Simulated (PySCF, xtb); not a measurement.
C₄H₅BFN, SMILES C([C@H]1CCB1F)#N.

Harmonic wavenumbers (cm⁻¹) from GFN2-xTB (xtb) at its own minimum, in rising order: 44, 97, 190, 305, 326, 462, 503, 585, 687, 766, 874, 939, 1006, 1020, 1039, 1076, 1092, 1171, 1188, 1228, 1258, 1389, 1428, 1471, 2396, 2948, 2992, 3014, 3021, 3025.

What does PBE-D3(BJ)/def2-SVP in PySCF give at its own minimum? (The exact figures need the calculation; the answer reports its results.)

71, 101, 186, 310, 354, 482, 523, 571, 645, 714, 863, 878, 902, 934, 1007, 1050, 1087, 1116, 1176, 1205, 1268, 1333, 1401, 1440, 2282, 2985, 3002, 3010, 3069, 3082. Paired by order, the mean absolute difference is 34 cm⁻¹ and the zero-point energies are 53.7 and 53.0 kcal/mol.
